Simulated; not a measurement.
Frontier orbitals of C3H6FSb (`C=[C](F)[SbH][CH3]`).

```xyz
11

C    -0.4789   -1.9021    1.2906
C     0.1324   -1.0184    0.5191
F     0.8182   -1.4471   -0.5597
Sb    0.1107    1.1096    0.8322
C    -0.1908    1.5793   -1.2494
H    -0.4353   -2.9655    1.0803
H    -1.0355   -1.5657    2.1548
H     1.8158    1.2195    0.7162
H    -1.2416    1.4322   -1.4974
H     0.4307    0.9350   -1.8684
H     0.0743    2.6231   -1.4184
```

Charge 0, multiplicity 1. Correlated methods include outer-core shells of Sb, which these sets cover unevenly. Sb takes the def2 core potential. The structure was optimised at the PBE0-D4/def2-TZVP level. It is one conformer, not always the lowest. Basis def2-TZVPP.

| functional | HOMO (eV) | LUMO (eV) | gap (eV) |
| --- | --- | --- | --- |
| PBE | -6.11 | -1.31 | 4.80 |
| revPBE | -6.05 | -1.22 | 4.83 |
| BLYP | -6.00 | -1.21 | 4.79 |
| PBE0 | -7.17 | -0.47 | 6.70 |
| HSE06 (plane-wave form) | -6.78 | -0.85 | 5.93 |
| ωB97M-V | -9.29 | 1.21 | 10.50 |
| HF | -9.51 | 2.28 | 11.79 |

A quarter of exact exchange (PBE0) shifts PBE's HOMO by −1.06 eV and its LUMO by +0.84 eV; full exchange at long range (ωB97M-V) shifts them by −3.18 and +2.52 eV. The gap opens from 4.80 to 10.50 eV, since occupied levels lose self-interaction and empty ones feel all the electrons. A positive LUMO is unbound and depends on the basis.

Wall times of runs on this molecule (11 atoms): PBE0-D4/def2-TZVPP single point, 2.8 s; B97M-V/def2-TZVPP single point, 8.5 s; wB97M-V/def2-TZVPP single point, 11 s; PBE0-D4/def2-TZVP relaxation, 37 s; PBE0-D4/def2-TZVP vibrational analysis, 2.5 min. They ran on 4 threads (processor not recorded). The program was a development build.
